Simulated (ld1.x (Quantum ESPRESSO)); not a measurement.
**Building the PAW potential for Mg (BP86, scalar-relativistic).**

The input file (ld1.x (Quantum ESPRESSO) 7.5):

```
&input
   title='Mg', zed=12., rel=1, dft='BP', iswitch=3,
   config='[Ne] 3s2 3p0 3d-2',
   nld=3, rlderiv=1.50, eminld=-8.0, emaxld=5.0, deld=0.04
 /
 &inputp
   pseudotype=3, lpaw=.true., tm=.true., lloc=-1, rcloc=1.20,
   nlcc=.true., new_core_ps=.true.,
   which_augfun='BG', rmatch_augfun=0.95,
   file_pseudopw='Mg.UPF', file_wfcaegen='ae.wfc', file_wfcncgen='nc.wfc', file_beta='beta', file_chi='chi', file_wfcusgen='us.wfc'
 /
5
2S  1  0   2.00   0.00  0.95  1.25  0.0
3S  2  0   2.00   0.00  0.95  1.25  0.0
2P  2  1   6.00   0.00  1.25  1.35  0.0
3P  3  1   0.00   0.00  1.25  1.35  0.0
3D  3  2  -2.00   0.30  0.95  1.30  0.0
 &test
   configts(1)='2s2 2p6 3s2 3p0'
 /
```

Command:

```bash
ld1.x < Mg.in > Mg.out
```

The program printed (shortened: banner, matrices, multipoles, cross overlaps and the repeated all-electron block are left out):

```
Program LD1 v.7.5

     !!!!!!!!!!!!!!!!!!! WARNING !!!!!!!!!!!!!!!!!!!!!!!
     Message from routine ld1_readin:
     US requires at least two energies per channel 3D
     !!!!!!!!!!!!!!!!!!!!!!!!!!!!!!!!!!!!!!!!!!!!!!!!!!!
     --------------------------- All-electron run ----------------------------

     Mg
     scalar relativistic calculation

     atomic number is 12.00
     dft =BP   lsd =0 sic =0 latt =0  beta=0.20 tr2=1.0E-14
     Exchange-correlation= BP
                           (   1   1   1   1   0   0   0)
     mesh =1129 r(mesh) = 100.99726 a.u. xmin = -7.00 dx = 0.01250
     1 Ry =  13.60569312 eV, c = 137.03599908

     n l     nl                  e(Ry)          e(Ha)          e(eV)
     1 0     1S 1( 2.00)       -92.6513       -46.3257     -1260.5853
     2 0     2S 1( 2.00)        -5.8779        -2.9389       -79.9724
     2 1     2P 1( 6.00)        -3.4357        -1.7178       -46.7444
     3 0     3S 1( 2.00)        -0.3540        -0.1770        -4.8167
     3 1     3P 1( 0.00)        -0.1035        -0.0518        -1.4082

     final scf error:  2.2E-15 reached in  30 iterations

     Etot =    -400.841256 Ry,    -200.420628 Ha,   -5453.723116 eV

     Ekin =     401.296841 Ry,     200.648421 Ha,    5459.921674 eV
     Encl =    -961.113091 Ry,    -480.556546 Ha,  -13076.609774 eV
     Eh   =     191.940399 Ry,      95.970200 Ha,    2611.482170 eV
     Exc  =     -32.965405 Ry,     -16.482703 Ha,    -448.517186 eV

     normalization and overlap integrals

     s(1S/1S) =  1.000000  <r> =   0.1306  <r2> =    0.0230  r(max) =   0.0854
     s(2S/2S) =  1.000000  <r> =   0.6972  <r2> =    0.5855  r(max) =   0.5434
     s(2P/2P) =  1.000000  <r> =   0.6894  <r2> =    0.6113  r(max) =   0.4796
     s(3S/3S) =  1.000000  <r> =   3.1411  <r2> =   11.5668  r(max) =   2.5284
     s(3P/3P) =  1.000000  <r> =   4.5036  <r2> =   24.4726  r(max) =   3.4994

     ------------------------ End of All-electron run ------------------------

     --------------------- Generating PAW atomic setup --------------------

      Generating local potential from pseudized AE potential:
      Matching radius rcloc =   1.2000

      Local pseudo, rcloc= 1.209 Estimated cut-off energy=    16.56 Ry

      Computing core charge for nlcc:

       r > 0.19 : true rho core
      Core charge pseudized with two Bessel functions
      Integrated core pseudo-charge :   1.58
      Wfc-us  2S rcutus= 1.240  Estimated cut-off energy=    34.46 Ry
      Wfc-us  3S rcutus= 1.240  Estimated cut-off energy=    72.12 Ry
      Wfc-us  2P rcutus= 1.337  Estimated cut-off energy=    46.52 Ry
      Wfc-us  3P rcutus= 1.337  Estimated cut-off energy=    89.89 Ry
      Wfc-us  3D rcutus= 1.304  Estimated cut-off energy=    60.65 Ry

     Required augmentation: BG   radius:    0.950000
     Message from routine us2paw:
     WARNING: using Bloechl style augmentation functions is not a good idea, as analytical overlap are not implemented in pwscf: use BESSEL or GAUSS instead.
     Message from routine us2paw:
     WARNING: using Bloechl style augmentation functions is not a good idea, as analytical overlap are not implemented in pwscf: use BESSEL or GAUSS instead.
     Message from routine us2paw:
     WARNING: using Bloechl style augmentation functions is not a good idea, as analytical overlap are not implemented in pwscf: use BESSEL or GAUSS instead.
     Message from routine us2paw:
     WARNING: using Bloechl style augmentation functions is not a good idea, as analytical overlap are not implemented in pwscf: use BESSEL or GAUSS instead.
     [... 1 repeated lines left out ...]
     WARNING: using Bloechl style augmentation functions is not a good idea, as analytical overlap are not implemented in pwscf: use BESSEL or GAUSS instead.
     [... 1 repeated lines left out ...]
     WARNING: using Bloechl style augmentation functions is not a good idea, as analytical overlap are not implemented in pwscf: use BESSEL or GAUSS instead.
     [... 1 repeated lines left out ...]
     WARNING: using Bloechl style augmentation functions is not a good idea, as analytical overlap are not implemented in pwscf: use BESSEL or GAUSS instead.
     [... 1 repeated lines left out ...]
     WARNING: using Bloechl style augmentation functions is not a good idea, as analytical overlap are not implemented in pwscf: use BESSEL or GAUSS instead.
     [... 1 repeated lines left out ...]
     WARNING: using Bloechl style augmentation functions is not a good idea, as analytical overlap are not implemented in pwscf: use BESSEL or GAUSS instead.
     [... 1 repeated lines left out ...]
     WARNING: using Bloechl style augmentation functions is not a good idea, as analytical overlap are not implemented in pwscf: use BESSEL or GAUSS instead.
     [... 1 repeated lines left out ...]
     WARNING: using Bloechl style augmentation functions is not a good idea, as analytical overlap are not implemented in pwscf: use BESSEL or GAUSS instead.
     [... 1 repeated lines left out ...]
     WARNING: using Bloechl style augmentation functions is not a good idea, as analytical overlap are not implemented in pwscf: use BESSEL or GAUSS instead.
     [... 1 repeated lines left out ...]
     WARNING: using Bloechl style augmentation functions is not a good idea, as analytical overlap are not implemented in pwscf: use BESSEL or GAUSS instead.
     [... 1 repeated lines left out ...]
     WARNING: using Bloechl style augmentation functions is not a good idea, as analytical overlap are not implemented in pwscf: use BESSEL or GAUSS instead.
     [... 1 repeated lines left out ...]
     WARNING: using Bloechl style augmentation functions is not a good idea, as analytical overlap are not implemented in pwscf: use BESSEL or GAUSS instead.
     [... 1 repeated lines left out ...]
     WARNING: using Bloechl style augmentation functions is not a good idea, as analytical overlap are not implemented in pwscf: use BESSEL or GAUSS instead.
     [... 1 repeated lines left out ...]
     WARNING: using Bloechl style augmentation functions is not a good idea, as analytical overlap are not implemented in pwscf: use BESSEL or GAUSS instead.
     [... 1 repeated lines left out ...]
     WARNING: using Bloechl style augmentation functions is not a good idea, as analytical overlap are not implemented in pwscf: use BESSEL or GAUSS instead.
     [... 1 repeated lines left out ...]
     WARNING: using Bloechl style augmentation functions is not a good idea, as analytical overlap are not implemented in pwscf: use BESSEL or GAUSS instead.
     [... 1 repeated lines left out ...]
     WARNING: using Bloechl style augmentation functions is not a good idea, as analytical overlap are not implemented in pwscf: use BESSEL or GAUSS instead.
     [... 1 repeated lines left out ...]
     WARNING: using Bloechl style augmentation functions is not a good idea, as analytical overlap are not implemented in pwscf: use BESSEL or GAUSS instead.
     [... 1 repeated lines left out ...]
     WARNING: using Bloechl style augmentation functions is not a good idea, as analytical overlap are not implemented in pwscf: use BESSEL or GAUSS instead.
     [... 1 repeated lines left out ...]
     WARNING: using Bloechl style augmentation functions is not a good idea, as analytical overlap are not implemented in pwscf: use BESSEL or GAUSS instead.
     [... 1 repeated lines left out ...]
     WARNING: using Bloechl style augmentation functions is not a good idea, as analytical overlap are not implemented in pwscf: use BESSEL or GAUSS instead.
     [... 1 repeated lines left out ...]
     WARNING: using Bloechl style augmentation functions is not a good idea, as analytical overlap are not implemented in pwscf: use BESSEL or GAUSS instead.
     [... 1 repeated lines left out ...]
     WARNING: using Bloechl style augmentation functions is not a good idea, as analytical overlap are not implemented in pwscf: use BESSEL or GAUSS instead.
     [... 1 repeated lines left out ...]
     WARNING: using Bloechl style augmentation functions is not a good idea, as analytical overlap are not implemented in pwscf: use BESSEL or GAUSS instead.
     Gaussians generated with zeta:    35.058864

     Estimated PAW energy = -141.574263 Ryd

     ------------------- End of pseudopotential generation -------------------

     Computing logarithmic derivative in   1.50511
     Computing logarithmic derivative in   1.50511
     Computing the partial wave expansion
     R is outside the sphere for l=    0 j= 0.00
     R is outside the sphere for l=    0 j= 0.00
     R is outside the sphere for l=    1 j= 0.00
     R is outside the sphere for l=    1 j= 0.00
     R is outside the sphere for l=    2 j= 0.00

     ---------------------- Testing the pseudopotential ----------------------

     Mg
     scalar relativistic calculation

     atomic number is 12.00   valence charge is 10.00
     dft = SLA  PZ   B88  P86   lsd =0 sic =0 latt =0  beta=0.20 tr2=1.0E-14
     mesh =1129 r(mesh) = 100.99726 xmin = -7.00 dx = 0.01250

     n l     nl             e AE (Ry)        e PS (Ry)    De AE-PS (Ry)
     1 0     2S   1( 2.00)       -5.87786       -5.87779       -0.00007
     2 1     2P   1( 6.00)       -3.43565       -3.43557       -0.00008
     2 0     3S   1( 2.00)       -0.35402       -0.35401       -0.00001
     3 1     3P   1( 0.00)       -0.10350       -0.10350       -0.00000

     eps = 1.7E-17  iter =  8

     Etot =    -400.841256 Ry,    -200.420628 Ha,   -5453.723116 eV
     Etotps =  -141.574248 Ry,     -70.787124 Ha,   -1926.215770 eV

     Ekin =     131.067079 Ry,      65.533540 Ha,    1783.258458 eV
     Encl =    -338.433937 Ry,    -169.216968 Ha,   -4604.628287 eV
     Ehrt =      98.758141 Ry,      49.379070 Ha,    1343.672953 eV
     Ecxc =     -32.965531 Ry,     -16.482765 Ha,    -448.518895 eV
     (Ecc =      -9.145849 Ry,      -4.572925 Ha,    -124.435620 eV)

     ---------------------- End of pseudopotential test ----------------------
```

Generation and configuration tests took about 0.76 s on one core of a shared server CPU.

Transferability test of the new file with ld1.x, input:

```
&input
   title='Mg', zed=12., rel=1, dft='BP', iswitch=2,
   config='[Ne] 3s2 3p0 3d-2'
 /
 &test
   file_pseudo='Mg.UPF', nconf=8,
   configts(1)='2s2 2p6 3s2 3p0',
   configts(2)='2s2 2p6 3s1 3p0',
   configts(3)='2s2 2p6 3s0 3p0',
   configts(4)='2s2 2p6 3s1.5 3p0',
   configts(5)='2s2 2p6 3s0 3p1',
   configts(6)='2s2 2p6 3s1 3p1',
   configts(7)='2s2 2p5 3s2 3p0',
   configts(8)='2s1 2p6 3s2 3p0'
 /
```

```bash
ld1.x < Mg.test.in > Mg.test.out
```

Pseudopotential blocks of its output, shortened (energy terms left out):

```
     ---------------------- Testing the pseudopotential ----------------------

     n l     nl             e AE (Ry)        e PS (Ry)    De AE-PS (Ry)
     1 0     2S   1( 2.00)       -5.87786       -5.87779       -0.00007
     2 1     2P   1( 6.00)       -3.43565       -3.43557       -0.00008
     2 0     3S   1( 2.00)       -0.35402       -0.35401       -0.00001
     3 1     3P   1( 0.00)       -0.10350       -0.10350       -0.00000

     eps = 1.1E-17  iter =  8

     Etot =    -400.841256 Ry,    -200.420628 Ha,   -5453.723117 eV
     Etotps =  -141.574248 Ry,     -70.787124 Ha,   -1926.215770 eV

     ---------------------- End of pseudopotential test ----------------------
```

The test run then stopped with an error in new_paw_hamiltonian: “negative rho”.
